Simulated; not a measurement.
Values are calculated unless marked as measured or tabulated.
Ag II, configuration [Kr] 4d10 (the NIST ground configuration).

Code: a radial shooting solver on a logarithmic mesh with Libxc functionals. Model: scalar-relativistic Kohn-Sham, AM05, spin-polarised, spherical densities, point nucleus.

Energy parts (eV):
total: -144521.689
kinetic: 150111.257
electron-nucleus: -349100.850
Hartree: 58391.751
exchange-correlation: -3923.847

Orbitals (lengths in bohr, moments of r in powers of bohr; <r^-3> diverges for s and p1/2):
| orbital | occ. | eigenvalue (eV) | <r^-3> | <r> | <r^4> | <r^2> |
|---|---|---|---|---|---|---|
| 1s | 2 | -25309.15 | - | 0.03113 | 4.463e-06 | 0.001310 |
| 2s | 2 | -3734.023 | - | 0.1350 | 0.0007937 | 0.02149 |
| 2p | 6 | -3351.480 | 3773 | 0.1177 | 0.0005686 | 0.01693 |
| 3s | 2 | -690.6521 | - | 0.3690 | 0.03720 | 0.1558 |
| 3p | 6 | -565.0367 | 674.4 | 0.3680 | 0.03977 | 0.1572 |
| 3d | 10 | -366.6321 | 92.20 | 0.3459 | 0.03811 | 0.1426 |
| 4s | 2 | -103.0730 | - | 0.9125 | 1.349 | 0.9445 |
| 4p | 6 | -66.7011 | 111.7 | 1.002 | 2.114 | 1.152 |
| 4d | 10 | -15.6239 | 8.607 | 1.386 | 11.65 | 2.352 |
| 5s | 0 | -11.1851 | - | 2.807 | 129.9 | 8.992 |
| 5p | 0 | -6.1236 | 5.859 | 3.734 | 436.3 | 16.10 |

The highest occupied level is 4d at -15.624 eV. Summed over all electrons, <r^2> = 35.15 bohr^2, which gives a Langevin (diamagnetic) susceptibility term of -27.8 x 10^-6 cm^3/mol.

Cost: the run behind this took 0.24 s of wall time on one thread (processor not recorded).
